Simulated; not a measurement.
Reactions of `C[Si](C)(C)C[Si](C)(F)F`.

Isolated molecules relaxed with PBE0-D4/def2-TZVP; ΔE leaves out vibrations. CCSD(T)/CBS adds triple-zeta CCSD(T) − MP2 to the extrapolated MP2 energy (def2 sets, frozen cores). This one scheme is used for every species, atoms too. Open shells (•) are unrestricted, without spin–orbit coupling. Spin–orbit coupling would lower the free atoms: a little for C, F, Si. Bonds to Li are less sure, by a few kJ/mol each and by 10 to 20 or more in all where they break to atoms, as the def2 sets lack core-valence functions. One conformer a species, not always the lowest.

(1) Order these by ΔE at CCSD(T)/CBS, lowest first. (An estimate is asked.)
A. `C[Si](C)(C)C[Si](C)(F)F` → 5 C• + 2 F• + 14 H• + 2 Si•
B. `C[Si](C)(C)C[Si](C)(F)F` + H₂ → tetramethylsilane + `C[SiH](F)F`
C. `C[Si](C)(C)C[Si](C)(F)F` + `[Li][OH]` → `[Li][O][Si](C)(C)C` + `C[Si](C)(F)F`
D. `C[Si](C)(C)C[Si](C)(F)F` + CH₄ → tetramethylsilane + `C[Si](C)(F)F`
E. `C[Si](C)(C)C[Si](C)(F)F` + HCl → `C[Si](F)(F)Cl` + tetramethylsilane

Largest T1 diagnostic: 0.013, for `[Li][OH]`.

Answers

(1) C (-1.31 eV), E (-0.87 eV), B (+0.04 eV), D (+0.17 eV), A (+94.93 eV).

Wall times of runs on species here: PBE0-D4/def2-TZVP vibrational analysis (8 runs), 0.15 s to 3.7 min each. They ran on 2 to 4 threads of various AMD EPYC, Arm Neoverse and Intel Xeon processors (where recorded), plus one NVIDIA H100 GPU for one of the runs. Some shared hosts and GPUs; development build.
